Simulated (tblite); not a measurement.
Record of a relaxation.

Compound: C5H8BS2 (doublet state).
Numbering: `[CH2:1]=[CH:2][CH2:3][C:4]1[CH2:5][S:6][BH:7][S:8]1` (hydrogens: H9, H10 on C1; H11 on C2; H12, H13 on C3; H14, H15 on C5; H16 on B7)
Bond orders are those of one Lewis drawing.

Computed with GFN2-xTB (tblite), gas phase: L-BFGS steps from a force-field or distance-geometry start until the largest atomic force falls under 0.01 eV/Å. 11 of its 210 geometries are shown.

Step 0: E = -609.8071 eV, largest atomic force 2.324 eV/Å
```
atom  x, y, z in Å  |  force x, y, z in eV/Å
C1      2.014    1.508    0.642   -0.259  -0.585  -0.385
C2      1.940    0.507   -0.241    0.240   0.644   1.001
C3      0.998   -0.647   -0.046   -0.564   0.380   0.012
C4     -0.465   -0.167   -0.190    0.271  -2.089  -0.981
C5     -1.459   -1.258    0.273    0.765   0.305  -0.351
S6     -3.179   -0.817   -0.194    0.534   1.015  -0.410
B7     -2.579    0.605   -1.259    0.442  -0.293   1.504
S8     -0.842    0.352   -1.879   -0.356   0.275   1.261
H9      2.717    2.317    0.492   -0.249  -0.084   0.173
H10     1.349    1.535    1.516    0.482   0.077  -0.512
H11     2.614    0.496   -1.086   -0.172  -0.083  -0.050
H12     1.149   -1.093    0.958   -0.212   0.248  -0.411
H13     1.196   -1.424   -0.800   -0.039   0.117   0.182
H14    -1.206   -2.224   -0.223   -0.159   0.450   0.388
H15    -1.402   -1.375    1.369   -0.200   0.009  -0.463
H16    -2.852    1.694   -0.880   -0.524  -0.385  -0.956
```

Step 21: E = -611.2853 eV, largest atomic force 0.114 eV/Å
```
atom  x, y, z in Å  |  force x, y, z in eV/Å
C1      1.990    1.477    0.631   -0.011   0.042   0.065
C2      1.953    0.478   -0.230    0.010   0.028  -0.033
C3      1.094   -0.746   -0.080   -0.109   0.032   0.011
C4     -0.342   -0.503   -0.428   -0.050   0.020   0.063
C5     -1.412   -1.303    0.225    0.093   0.015  -0.013
S6     -3.072   -0.564   -0.004   -0.062   0.079  -0.017
B7     -2.564    0.773   -1.049    0.015  -0.080   0.039
S8     -0.820    0.842   -1.389    0.064   0.041  -0.042
H9      2.626    2.332    0.475   -0.042  -0.012  -0.009
H10     1.387    1.496    1.526    0.027  -0.067  -0.022
H11     2.562    0.519   -1.120    0.014  -0.001  -0.059
H12     1.131   -1.098    0.955    0.025  -0.039   0.044
H13     1.502   -1.543   -0.712    0.003  -0.058  -0.005
H14    -1.489   -2.321   -0.182    0.080   0.018   0.028
H15    -1.244   -1.383    1.305    0.009  -0.077   0.016
H16    -3.308    1.553   -1.470   -0.064   0.059  -0.066
```

Step 42: E = -611.3004 eV, largest atomic force 0.053 eV/Å
```
atom  x, y, z in Å  |  force x, y, z in eV/Å
C1      2.006    1.462    0.637    0.022  -0.019   0.013
C2      1.951    0.485   -0.248   -0.014   0.008  -0.006
C3      1.095   -0.738   -0.064    0.032  -0.006   0.003
C4     -0.344   -0.444   -0.335    0.011  -0.001   0.011
C5     -1.414   -1.284    0.254   -0.032  -0.002   0.008
S6     -3.076   -0.539    0.007    0.021   0.001  -0.009
B7     -2.562    0.760   -1.081    0.008  -0.004  -0.020
S8     -0.807    0.841   -1.383   -0.051   0.014  -0.008
H9      2.602    2.345    0.482   -0.002  -0.009  -0.005
H10     1.449    1.415    1.559    0.015   0.016   0.022
H11     2.502    0.551   -1.176   -0.013   0.002  -0.001
H12     1.189   -1.105    0.964   -0.041   0.003   0.006
H13     1.454   -1.540   -0.724   -0.008   0.006  -0.015
H14    -1.463   -2.280   -0.208    0.006  -0.014  -0.001
H15    -1.280   -1.431    1.331    0.032   0.013   0.000
H16    -3.308    1.510   -1.560    0.014  -0.008   0.001
```

Step 63: E = -611.3205 eV, largest atomic force 0.182 eV/Å
```
atom  x, y, z in Å  |  force x, y, z in eV/Å
C1      2.197    1.400    0.739   -0.043  -0.106  -0.006
C2      1.887    0.553   -0.228    0.057   0.147   0.013
C3      1.056   -0.686   -0.052    0.027   0.063  -0.013
C4     -0.384   -0.400   -0.330    0.006  -0.028  -0.018
C5     -1.439   -1.247    0.276    0.019  -0.018  -0.009
S6     -3.114   -0.578   -0.049   -0.035  -0.013   0.003
B7     -2.622    0.664   -1.209   -0.037   0.025   0.001
S8     -0.864    0.793   -1.478   -0.035  -0.010   0.031
H9      2.766    2.293    0.540   -0.019  -0.042   0.023
H10     1.902    1.247    1.770    0.028  -0.045  -0.174
H11     2.191    0.760   -1.248   -0.034  -0.010   0.119
H12     1.143   -1.075    0.968    0.005   0.048  -0.011
H13     1.433   -1.464   -0.734   -0.026   0.004   0.032
H14    -1.434   -2.266   -0.137   -0.010  -0.023   0.016
H15    -1.324   -1.334    1.361    0.017   0.012   0.015
H16    -3.400    1.349   -1.736    0.080  -0.003  -0.024
```

Step 84: E = -611.3441 eV, largest atomic force 0.035 eV/Å
```
atom  x, y, z in Å  |  force x, y, z in eV/Å
C1      2.399    1.296    0.791   -0.007   0.019   0.015
C2      1.808    0.666   -0.205    0.020  -0.014  -0.003
C3      1.011   -0.593   -0.040    0.007   0.001   0.009
C4     -0.430   -0.386   -0.366   -0.001   0.000  -0.001
C5     -1.466   -1.216    0.296   -0.012   0.004  -0.010
S6     -3.159   -0.653   -0.125   -0.024   0.001  -0.004
B7     -2.688    0.559   -1.327   -0.013  -0.007   0.003
S8     -0.935    0.748   -1.559   -0.003  -0.010   0.004
H9      2.965    2.199    0.639   -0.012   0.011   0.003
H10     2.341    0.933    1.806    0.030  -0.006  -0.018
H11     1.856    1.048   -1.215    0.028   0.003   0.014
H12     1.090   -0.954    0.990   -0.001  -0.016   0.013
H13     1.443   -1.368   -0.691   -0.009   0.004  -0.023
H14    -1.409   -2.270   -0.011    0.005   0.001   0.007
H15    -1.373   -1.189    1.387    0.005   0.006   0.003
H16    -3.460    1.192   -1.918   -0.013   0.003  -0.013
```

Step 104: E = -611.3491 eV, largest atomic force 0.047 eV/Å
```
atom  x, y, z in Å  |  force x, y, z in eV/Å
C1      2.566    1.198    0.821    0.026   0.018   0.025
C2      1.760    0.756   -0.123   -0.005  -0.028  -0.036
C3      0.972   -0.519   -0.038    0.005   0.003   0.006
C4     -0.476   -0.319   -0.342    0.010   0.039  -0.024
C5     -1.497   -1.151    0.340    0.017   0.020   0.005
S6     -3.198   -0.719   -0.187   -0.005  -0.005  -0.007
B7     -2.742    0.434   -1.452    0.005  -0.016   0.017
S8     -0.993    0.705   -1.629    0.005  -0.024   0.021
H9      3.117    2.115    0.712    0.000   0.011  -0.002
H10     2.719    0.660    1.743   -0.020  -0.021   0.019
H11     1.626    1.311   -1.040   -0.004   0.015  -0.026
H12     1.071   -0.950    0.962   -0.011  -0.028  -0.023
H13     1.409   -1.236   -0.752   -0.001   0.025   0.011
H14    -1.363   -2.220    0.126   -0.013  -0.039  -0.008
H15    -1.455   -1.033    1.428   -0.003   0.017   0.033
H16    -3.524    0.976   -2.117   -0.006   0.012  -0.014
```

Step 125: E = -611.3539 eV, largest atomic force 0.041 eV/Å
```
atom  x, y, z in Å  |  force x, y, z in eV/Å
C1      2.526    1.175    0.866   -0.019  -0.003  -0.021
C2      1.792    0.743   -0.141   -0.002   0.000  -0.012
C3      0.985   -0.523   -0.112    0.009  -0.015   0.002
C4     -0.471   -0.285   -0.348    0.006  -0.017  -0.001
C5     -1.474   -1.100    0.383   -0.009   0.003   0.003
S6     -3.186   -0.724   -0.154    0.002  -0.014  -0.004
B7     -2.762    0.403   -1.452   -0.004   0.003  -0.001
S8     -1.019    0.703   -1.649    0.015   0.010  -0.010
H9      3.098    2.084    0.798   -0.005   0.011   0.022
H10     2.592    0.637    1.798    0.004  -0.007  -0.006
H11     1.738    1.304   -1.064   -0.029  -0.028   0.006
H12     1.108   -1.020    0.853   -0.002  -0.007   0.007
H13     1.381   -1.199   -0.886    0.018   0.026  -0.006
H14    -1.321   -2.177    0.225   -0.010   0.027   0.011
H15    -1.435   -0.920    1.464    0.014   0.004   0.005
H16    -3.558    0.908   -2.130    0.010   0.006   0.005
```

Step 146: E = -611.3767 eV, largest atomic force 0.091 eV/Å
```
atom  x, y, z in Å  |  force x, y, z in eV/Å
C1      2.395    0.991    1.012   -0.057  -0.006   0.018
C2      1.747    0.722   -0.105    0.015   0.021  -0.020
C3      1.045   -0.579   -0.389    0.015  -0.020  -0.033
C4     -0.425   -0.369   -0.510    0.017   0.023  -0.039
C5     -1.366   -0.831    0.531   -0.026  -0.014  -0.005
S6     -3.106   -0.778   -0.073    0.022   0.012  -0.004
B7     -2.788    0.243   -1.486   -0.001   0.019   0.017
S8     -1.069    0.601   -1.787   -0.002  -0.052  -0.027
H9      2.870    1.944    1.178    0.002  -0.013   0.004
H10     2.477    0.271    1.813    0.007   0.029  -0.059
H11     1.662    1.455   -0.899    0.017  -0.024   0.086
H12     1.246   -1.299    0.407   -0.004   0.022  -0.021
H13     1.434   -0.977   -1.335    0.017  -0.002   0.018
H14    -1.142   -1.852    0.857   -0.049   0.051  -0.011
H15    -1.359   -0.180    1.415    0.030  -0.024   0.074
H16    -3.629    0.648   -2.177   -0.004  -0.020   0.002
```

Step 167: E = -611.4034 eV, largest atomic force 0.139 eV/Å
```
atom  x, y, z in Å  |  force x, y, z in eV/Å
C1      2.353    0.691    1.179   -0.037   0.013  -0.037
C2      1.699    0.722    0.033    0.056  -0.024   0.125
C3      1.058   -0.476   -0.612   -0.015  -0.059   0.022
C4     -0.422   -0.316   -0.653    0.049  -0.024  -0.031
C5     -1.237   -0.401    0.579    0.059  -0.031   0.000
S6     -3.021   -0.588    0.180   -0.030   0.021  -0.002
B7     -2.888   -0.109   -1.518    0.001   0.031   0.013
S8     -1.225    0.168   -2.100   -0.001  -0.044  -0.009
H9      2.772    1.575    1.626    0.014   0.042  -0.030
H10     2.507   -0.225    1.722   -0.018  -0.068   0.021
H11     1.556    1.650   -0.497   -0.019   0.105  -0.051
H12     1.319   -1.375   -0.044   -0.003   0.004   0.016
H13     1.436   -0.586   -1.631   -0.023   0.023  -0.035
H14    -0.937   -1.241    1.210    0.007  -0.010  -0.011
H15    -1.167    0.512    1.186   -0.001   0.017   0.048
H16    -3.811    0.008   -2.210   -0.039   0.003  -0.038
```

Step 188: E = -611.4232 eV, largest atomic force 0.152 eV/Å
```
atom  x, y, z in Å  |  force x, y, z in eV/Å
C1      2.228    0.798    1.182    0.013   0.028  -0.011
C2      1.643    0.734    0.000    0.047  -0.048   0.136
C3      1.096   -0.532   -0.603    0.007   0.042  -0.025
C4     -0.391   -0.468   -0.672   -0.003  -0.008   0.029
C5     -1.196   -0.499    0.575   -0.010  -0.022   0.012
S6     -2.974   -0.197    0.246    0.025  -0.037   0.104
B7     -2.844    0.016   -1.504    0.021   0.036  -0.009
S8     -1.188   -0.089   -2.149   -0.011  -0.021  -0.045
H9      2.590    1.727    1.589   -0.013  -0.008   0.000
H10     2.390   -0.080    1.788   -0.016  -0.007  -0.009
H11     1.492    1.630   -0.584   -0.033   0.021  -0.070
H12     1.414   -1.390    0.000   -0.032   0.044  -0.011
H13     1.486   -0.642   -1.615    0.026  -0.048  -0.046
H14    -1.129   -1.474    1.074   -0.009  -0.011  -0.010
H15    -0.857    0.253    1.298   -0.027   0.022  -0.011
H16    -3.769    0.222   -2.174    0.014   0.017  -0.034
```

Step 209: E = -611.4359 eV, largest atomic force 0.010 eV/Å
```
atom  x, y, z in Å  |  force x, y, z in eV/Å
C1      2.035    0.944    1.126    0.001  -0.008  -0.006
C2      1.626    0.695   -0.104   -0.001   0.002   0.001
C3      1.140   -0.650   -0.575    0.002  -0.003   0.001
C4     -0.349   -0.605   -0.664    0.000   0.003  -0.009
C5     -1.161   -0.668    0.577   -0.003  -0.001   0.002
S6     -2.884   -0.103    0.305    0.006   0.005   0.000
B7     -2.727    0.247   -1.422   -0.005  -0.006   0.005
S8     -1.108   -0.039   -2.105    0.007   0.002   0.002
H9      2.330    1.931    1.440    0.000   0.002   0.003
H10     2.111    0.166    1.869   -0.001   0.005  -0.003
H11     1.548    1.488   -0.835    0.003  -0.005   0.002
H12     1.445   -1.425    0.133    0.001   0.002  -0.003
H13     1.555   -0.873   -1.559   -0.002   0.002   0.007
H14    -1.232   -1.693    0.962    0.001   0.002   0.000
H15    -0.729   -0.047    1.372   -0.006  -0.004  -0.002
H16    -3.609    0.641   -2.067   -0.001   0.000   0.001
```

**Question.** Summarise the path.

**Answer.** The energy falls by 157.16 kJ/mol from step 0 to step 209; nine tenths of that is first reached at step 17. It rises by more than 0.2 meV at steps 133, 144, 148 and 158. The largest force goes from 2.324 to 0.010 eV/Å. Among the bonds S6–B7 changes most, from 1.875 to 1.770 Å; the atoms move by 1.059 Å rms after alignment.

What follows is the cost of the whole relaxation. The run took 1.7 s wall on one thread, Arm Neoverse V1 (aarch64), no GPU, shared host with 32 logical CPUs at a one-minute load of 30.
